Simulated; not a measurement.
Reaction (redistribution): `C#[C][GeH2][CH3]` + `[SiH3]CC=[Se]` → `[CH3][GeH2][CH]=[Se]` + `C#CC[SiH3]`

Program: an electronic-structure code. Geometries: PBE0-D4/def2-TZVP. ΔE: electronic, gas phase. CBS: MP2 limit from def2 TZ/QZ plus the TZ coupled-cluster correction, frozen cores. Functionals use def2-TZVPP. For Ge, Se outer-core shells are correlated without core-valence functions, which leaves a few kJ/mol of doubt a bond. Scalar relativity is left out up to krypton. One conformer a species, not always the lowest.

Is it downhill or uphill in electronic energy at CCSD(T)/CBS, and by how much? (Best estimate.)

The program gave: Uphill: ΔE = +7.8 kcal/mol.

What do these levels give: ωB97M-V, PBE, HF/def2-TZVPP, CCSD/def2-TZVPP, SCS-MP2/def2-QZVPP, MP2/CBS(def2)? (Estimate.)

The program gave: ωB97M-V 8.0, PBE 7.4, HF/def2-TZVPP 9.2, CCSD/def2-TZVPP 8.2, SCS-MP2/def2-QZVPP 8.3, MP2/CBS(def2) 8.2 kcal/mol.

Largest T1 diagnostic among the species: 0.016.

Wall-clock times of runs on species here: PBE0-D4/def2-TZVP vibrational analysis (2 runs), 1.9 min each. They ran on 2 to 4 threads of AMD EPYC 9R14 or Arm Neoverse V1. Shared hosts; development build.
